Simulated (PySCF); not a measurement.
Levels of Cm⁶⁷⁺ from EOM-EA-GCCSD

Reference: closed-shell Cm⁶⁸⁺, [Ar] 3d10; one electron is added. Calculated with PySCF 2.14, two-component X2C-1e with screened spin-orbit coupling, an even-tempered Gaussian basis (17 s from 8.4 bohr⁻², ratio 2.6; 15 p from 11 bohr⁻², ratio 2.6; 10 d from 11 bohr⁻², ratio 2.6; 5 f from 11 bohr⁻², ratio 2.8); frozen [Ar]; the 94 highest virtual spinors dropped; of the others 70 kept and the rest restored at second order. No Breit or QED terms. Binding energies in eV.

```tsv
level	Koopmans	second order	EOM-CCSD
4s1/2	5200.7	5202.4	5202.3
4p1/2	5040.8	5042.4	5042.4
4p3/2	4620.5	4621.9	4621.8
```

Electric-dipole lines between these computed levels:

```
lower  upper  ΔE (eV)  vacuum wavelength (nm)
4s1/2  4p1/2   159.93                   7.752
4s1/2  4p3/2   580.51                   2.136
```

For comparison, the ionisation energy of Cm⁶⁷⁺ is 5200 ± 40 eV (theoretical estimate listed by NIST; NIST Atomic Spectra Database, ionization energies).

The PySCF run behind this needed 16 s of wall time on one thread of Arm Neoverse N1. The host was shared with other jobs, which can slow a run. Work shared with other runs, such as the integrals, isn't counted.
